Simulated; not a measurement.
Values are calculated unless marked as measured or tabulated.
Th, configuration [Hg] 6p5.75 6d2.25 7s2 (fractional occupations, a model configuration).

Code: a radial shooting solver on a logarithmic mesh with Libxc functionals. Model: scalar-relativistic Kohn-Sham, PBE, spin-polarised, spherical densities, finite nucleus; open shells are filled with parallel spins first (spin-orbit coupling, left out, can overturn this in heavy ions); Fermi nuclear charge, rms radius 5.7848 fm.

Energy parts (Ry):
total: -52866.6060
kinetic: 61553.5431
electron-nucleus: -133256.8744
Hartree: 19743.2330
exchange-correlation: -906.5077

Orbitals (lengths in bohr, moments of r in powers of bohr; r(max) is where P^2 peaks):
orbital  occ.  eigenvalue (Ry)    r(max)   <1/r>       <r^4>
1s up       1        -8078.285  0.008453   117.9   2.202e-07
1s down     1        -8078.285  0.008453   117.9   2.202e-07
2s up       1        -1498.223   0.04996   27.78  0.00003048
2s down     1        -1498.220   0.04996   27.78  0.00003048
2p up       3        -1254.728   0.04243   23.49  0.00002714
2p down     3        -1254.725   0.04243   23.49  0.00002714
3s up       1        -375.5634    0.1412   10.26    0.001077
3s down     1        -375.5620    0.1412   10.26    0.001077
3p up       3        -307.5325    0.1434   9.045    0.001264
3p down     3        -307.5310    0.1434   9.045    0.001264
3d up       5        -246.2834    0.1171   8.413   0.0009742
3d down     5        -246.2813    0.1171   8.413   0.0009742
4s up       1        -94.45461    0.3150   4.469     0.02208
4s down     1        -94.45193    0.3150   4.469     0.02208
4p up       3        -72.19693    0.3355   3.953     0.03038
4p down     3        -72.19434    0.3356   3.953     0.03037
4d up       5        -49.04382    0.3390   3.570     0.03861
4d down     5        -49.04078    0.3390   3.570     0.03860
4f up       7        -24.25607    0.2963   3.221     0.04684
4f down     7        -24.25276    0.2963   3.221     0.04683
5s up       1        -20.83437    0.6600   1.994      0.4148
5s down     1        -20.82531    0.6600   1.994      0.4149
5p up       3        -14.05069    0.7326   1.725      0.6826
5p down     3        -14.04237    0.7327   1.724      0.6824
5d up       5         -6.72328    0.8339   1.421       1.455
5d down     5         -6.71466    0.8340   1.421       1.447
6s up       1         -3.41311     1.414  0.8546       9.944
6s down     1         -3.37052     1.409  0.8607       9.689
6p up       3         -1.76740     1.680  0.6865       23.36
6p down  2.75         -1.69783     1.669  0.6935       22.77
7s up       1         -0.35337     3.465  0.3171       479.2
7s down     1         -0.29128     3.547  0.3032       586.5
6d up    2.25         -0.27224     2.408  0.4216       214.5
6d down     0         -0.18952     2.411  0.4087       289.1
7p up       0         -0.10386     4.760  0.2169        2355
7p down     0         -0.07371     5.045  0.1980        3546

The highest occupied level is 6d up at -3.704 eV. The spin density at the nucleus is -2.51 e/bohr^3 (1s -0.28, 2s -0.53, 3s 0.10, 4s 0.60, 5s 0.14, 6s -20.18, 7s 17.64).

The calculation behind this took 0.36 s of wall time on one thread (processor not recorded).
